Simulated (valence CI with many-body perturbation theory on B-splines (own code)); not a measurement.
Pa LXXXVII: calculated level list

Calculated by configuration interaction combined with many-body perturbation theory (CI+MBPT): three valence electrons over a frozen Dirac-Fock core [He], radial functions for each j: 11 s, 11 p, 10 d, 8 f, 5 g, 2 h, with the one-electron correlation potential Σ1 (screened to all orders), the two-electron term Σ2, the three-electron term Σ3, Breit, model QED; selected single and double excitations, second order for the rest, scaled by the run's own slope (own B-spline code, finite nucleus).

No measured spectrum was set against this ion. As an estimate, large intervals hold to a few tenths of a per cent, small ones and those within an open d or f shell to about a per cent.

Levels 46 to 90 of 203, with energies above the lowest level, (2s^2 2p1/2) J=1/2. "Leading %" is the weight of the configuration and term that name the level; weights of strongly mixed levels are sums over their largest components and can fall short, so below about 35 % the name and the second component can differ from the true leading terms, or belong to a minority configuration. In the jj column 3d3/2^4 stands for four electrons in 3d with j = 3/2.

```
No.  Configuration  Term    J  E (× 10³ cm⁻¹)  Leading %      g  Second component                 Leading jj
 46         2s2p3s   ²P°  1/2          176130         89  0.819   10 % 2s2p3s ⁴P°        2s 2p3/2 3s (100 %)
 47         2s2p3p    ²D  5/2          176190         44  1.278    38 % 2s2p3p ⁴D     2s 2p3/2 3p1/2 (100 %)
 48         2s2p3p    ⁴P  3/2          176200         45  1.598    27 % 2s2p3p ⁴S     2s 2p3/2 3p1/2 (100 %)
 49         2s2p3s   ²P°  3/2          176230         82  1.359   18 % 2s2p3s ⁴P°        2s 2p3/2 3s (100 %)
 50         2s2p3p    ²P  1/2          177140         46  1.260    22 % 2s2p3p ²S      2s 2p3/2 3p1/2 (99 %)
 51         2s2p3p    ²D  3/2          177150         60  0.951    20 % 2s2p3p ²P      2s 2p3/2 3p1/2 (99 %)
 52          2p²3s    ⁴P  3/2          178410         88  1.632     10 % 2p²3s ²P     2p1/2 2p3/2 3s (100 %)
 53          2p²3s    ²P  1/2          178520         66  1.275     33 % 2p²3s ⁴P      2p1/2 2p3/2 3s (99 %)
 54          2p²3s    ²D  5/2          178550         66  1.280     34 % 2p²3s ⁴P     2p1/2 2p3/2 3s (100 %)
 55          2p²3s    ²D  3/2          178630         64  0.923     34 % 2p²3s ²P     2p1/2 2p3/2 3s (100 %)
 56          2p²3p   ⁴P°  1/2          179140         49  1.717    28 % 2p²3p ⁴D°  2p1/2 2p3/2 3p1/2 (100 %)
 57          2p²3p   ⁴D°  3/2          179180         54  1.102    23 % 2p²3p ²D°  2p1/2 2p3/2 3p1/2 (100 %)
 58          2p²3p   ²F°  5/2          179270         51  1.013    30 % 2p²3p ²D°  2p1/2 2p3/2 3p1/2 (100 %)
 59          2p²3p   ²P°  3/2          179850         44  1.277    24 % 2p²3p ²D°   2p1/2 2p3/2 3p1/2 (99 %)
 60         2s2p3p    ⁴D  7/2          185180        100  1.383                       2s 2p3/2 3p3/2 (100 %)
 61         2s2p3p    ²P  3/2          185310         55  1.454    32 % 2s2p3p ⁴S     2s 2p3/2 3p3/2 (100 %)
 62         2s2p3p    ⁴P  5/2          185510         53  1.371    42 % 2s2p3p ²D     2s 2p3/2 3p3/2 (100 %)
 63         2s2p3p    ²S  1/2          185570         47  1.312    39 % 2s2p3p ²P     2s 2p3/2 3p3/2 (100 %)
 64         2s2p3d   ⁴D°  5/2          185930         43  1.195   22 % 2s2p3d ²D°     2s 2p3/2 3d3/2 (100 %)
 65         2s2p3d   ⁴D°  3/2          186000         43  1.287   39 % 2s2p3d ⁴P°     2s 2p3/2 3d3/2 (100 %)
 66         2s2p3d   ²F°  7/2          186010         47  1.166   43 % 2s2p3d ⁴F°      2s 2p3/2 3d3/2 (99 %)
 67         2s2p3d   ⁴P°  1/2          186070         81  2.088   16 % 2s2p3d ⁴D°     2s 2p3/2 3d3/2 (100 %)
 68         2s2p3p    ²D  5/2          186240         70  1.244    17 % 2s2p3p ⁴D     2s 2p3/2 3p3/2 (100 %)
 69         2s2p3p    ²P  3/2          186450         57  1.213    29 % 2s2p3p ²D     2s 2p3/2 3p3/2 (100 %)
 70         2s2p3p    ²S  1/2          186490         59  1.707    20 % 2s2p3p ²P     2s 2p3/2 3p3/2 (100 %)
 71         2s2p3d   ²D°  3/2          186910         62  0.886   13 % 2s2p3d ⁴F°      2s 2p3/2 3d3/2 (98 %)
 72         2s2p3d   ²F°  5/2          186940         68  0.910   16 % 2s2p3d ⁴F°     2s 2p3/2 3d3/2 (100 %)
 73         2s2p3d   ²P°  1/2          187060         72  0.595   23 % 2s2p3d ⁴D°      2s 2p3/2 3d3/2 (99 %)
 74         2s2p3d   ⁴F°  9/2          188010        100  1.293                       2s 2p3/2 3d5/2 (100 %)
 75         2s2p3d   ²D°  5/2          188250         38  1.291   30 % 2s2p3d ⁴P°      2s 2p3/2 3d5/2 (92 %)
 76         2s2p3d   ⁴D°  7/2          188300         48  1.254   35 % 2s2p3d ²F°      2s 2p3/2 3d5/2 (89 %)
 77         2s2p3d   ²D°  3/2          188340         27  1.138   24 % 2s2p3d ²P°      2s 2p3/2 3d5/2 (65 %)
 78          2p²3p   ⁴P°  1/2          188420         25  1.407    21 % 2p²3p ²S°   2p1/2 2p3/2 3p3/2 (84 %)
 79          2p²3p   ⁴D°  5/2          188420         46  1.390    35 % 2p²3p ⁴P°   2p1/2 2p3/2 3p3/2 (94 %)
 80          2p²3p   ²F°  7/2          188540         58  1.209    29 % 2p²3p ⁴D°   2p1/2 2p3/2 3p3/2 (87 %)
 81          2p²3p   ²D°  3/2          188580         34  1.105    15 % 2p²3p ²P°   2p1/2 2p3/2 3p3/2 (67 %)
 82         2s2p3d   ²P°  1/2          188640         66  0.936     8 % 2p²3p ²P°      2s 2p3/2 3d5/2 (81 %)
 83          2p²3p   ⁴S°  3/2          188790         35  1.419    28 % 2p²3p ²D°   2p1/2 2p3/2 3p3/2 (99 %)
 84          2p²3p   ²D°  5/2          188850         64  1.159    14 % 2p²3p ²F°   2p1/2 2p3/2 3p3/2 (95 %)
 85          2p²3d    ⁴F  5/2          189030         51  0.935     40 % 2p²3d ²F  2p1/2 2p3/2 3d3/2 (100 %)
 86          2p²3d    ⁴F  3/2          189030         43  0.910     25 % 2p²3d ²P  2p1/2 2p3/2 3d3/2 (100 %)
 87          2p²3d    ⁴D  1/2          189120         78  0.272     16 % 2p²3d ²P  2p1/2 2p3/2 3d3/2 (100 %)
 88         2s2p3d   ²F°  7/2          189130         72  1.160   15 % 2s2p3d ⁴F°      2s 2p3/2 3d5/2 (97 %)
 89          2p²3p   ²P°  1/2          189130         84  0.587     8 % 2p²3p ⁴D°   2p1/2 2p3/2 3p3/2 (97 %)
 90          2p²3d    ²G  7/2          189150         57  0.971     25 % 2p²3d ²F  2p1/2 2p3/2 3d3/2 (100 %)
```

Cost: the run behind this took 60 s of wall time on one thread of AMD EPYC 7R43 (Zen 3). The host was shared with other jobs, which can slow a run.
